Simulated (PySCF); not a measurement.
Symmetry of computed structures. The calculation used PBE0/pcSseg-1 in PySCF (dipole) on a GFN2-xTB geometry, gas phase. The symmetry is that of the one conformer found, every atom within 0.08 Å of its image; none is proved a minimum here.

**Question.** `[SH:1][c:2]1[cH:3][cH:4][c:5]2[cH:6][n:7][cH:8][cH:9][c:10]2[cH:11]1` with H–S1–C2–C3 180°: symmetry, top, dipole?

**Answer.** Cs; near-prolate asymmetric top; symmetry number 1; 2 operations, which sort the 18 atoms into 18 sets; dipole 2.05 D, in the ab plane, which is the mirror; A, B, C = 2833, 591.9, 489.6 MHz; heavy atoms equivalent by symmetry: none.

**Question.** What symmetry has `[CH3:1][O:2][c:3]1[c:4]([Cl:5])[cH:6][cH:7][o:8][c:9]1=[O:10]` with C1–O2–C3–C4 180°, H–C1–O2–C3 -61° (nearest H)?

**Answer.** Cs; asymmetric top; symmetry number 1; 2 operations, which sort the 15 atoms into 14 sets; dipole 1.92 D, in the ab plane, which is the mirror; heavy atoms equivalent by symmetry: none.

**Question.** Point group, rotor type and polarity of `[N:1]#[C:2][SiH2:3][CH:4]1[CH2:5][CH2:6]1` with C2–Si3–C4–C5 35°?

**Answer.** Cs; asymmetric top; symmetry number 1; 2 operations, which sort the 13 atoms into 9 sets; dipole 3.87 D, in the ab plane, which is the mirror; heavy atoms equivalent by symmetry: C5/C6.

Time and hardware: 3 timed runs behind this (PBE0/pcSseg-1 NMR shielding; inputs of 13 to 18 atoms) took 14 to 59 s of wall time each, on one thread (processor not recorded).
